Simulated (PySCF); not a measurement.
# A survey of ¹⁷O NMR shifts

[PySCF 2.14.0 with density-fitted response routines: GIAO PBE0/pcSseg-1 shieldings; geometry: GFN2-xTB; one conformer; no solvent; non-relativistic Hamiltonian; averaged over atoms made equivalent by symmetry, fast rotation or ring inversion]

Shieldings were converted by a linear fit to measured shifts: ¹⁷O (scatter 10.7 ppm rms, 12.2 ppm with the 3 outliers that the fit left out vs liquid water, solution or neat liquid). Occasional misses reach two or three times the rms, and more in compound classes unlike the fitted ones.

Q: Give the ¹⁷O shifts of `COc1cocp1`, `CO[C@@H](F)[SiH2][SiH3]`, `O=C[SiH2]O/C=C1\CCS1`, `C[SiH2]O[SiH2]CF`.

A: 
```json
{"compound": "[CH3:1][O:2][c:3]1[cH:4][o:5][cH:6][p:7]1", "environment": "O5: aromatic ring oxygen", "δ (ppm)": "269.5"}
{"compound": "[CH3:1][O:2][c:3]1[cH:4][o:5][cH:6][p:7]1", "environment": "O2: ether oxygen", "δ (ppm)": "37.0"}
{"compound": "CO[C@@H](F)[SiH2][SiH3]", "environment": "ether oxygen", "δ (ppm)": "39.9"}
{"compound": "[O:1]=[CH:2][SiH2:3][O:4]/[CH:5]=[C:6]1\\[CH2:7][CH2:8][S:9]1", "environment": "O1: carbonyl oxygen", "δ (ppm)": "849.1"}
{"compound": "[O:1]=[CH:2][SiH2:3][O:4]/[CH:5]=[C:6]1\\[CH2:7][CH2:8][S:9]1", "environment": "O4: oxygen bonded to C, Si", "δ (ppm)": "35.2"}
{"compound": "C[SiH2]O[SiH2]CF", "environment": "oxygen bonded to 2 Si", "δ (ppm)": "-20.3"}
```

Q: Match the shifts 736.5, 674.7, 550.4, 322.8, 37.3, -14.2 ppm to `CCO[Si@H](F)[SiH3]`, `CC(=O)[C@@H]1C[C@@H]1N([SiH3])[SiH3]`, `O=C(CC[SiH3])[SiH2]CCl`, `C[SiH](C)/C=C\C(=O)N[SiH3]`, `CC(C)[Si@H](C#N)C[SiH2]O`, `CC(=O)[Si@]1(C[SiH3])CCN1`.

A: 736.5: CC(=O)[Si@]1(C[SiH3])CCN1 (carbonyl oxygen); 674.7: O=C(CC[SiH3])[SiH2]CCl (carbonyl oxygen); 550.4: CC(=O)[C@@H]1C[C@@H]1N([SiH3])[SiH3] (ketone oxygen); 322.8: C[SiH](C)/C=C\C(=O)N[SiH3] (amide-type carbonyl oxygen); 37.3: CCO[Si@H](F)[SiH3] (oxygen bonded to C, Si); -14.2: CC(C)[Si@H](C#N)C[SiH2]O (oxygen bonded to Si, H).

In solution the two oxygens of a carboxylic acid give one averaged line by proton exchange, and hydrogen bonding shields acid and N–H amide carbonyl oxygens by tens of ppm; neither is in these numbers.

Run times: 10 timed runs behind this (PBE0/pcSseg-1 NMR shielding; inputs of 12 to 22 atoms) took 17 s to 2.5 min of wall time each (median 55 s), on one thread of various Arm Neoverse and Intel Xeon processors (where recorded). Some hosts were shared with other jobs, which can slow a run.
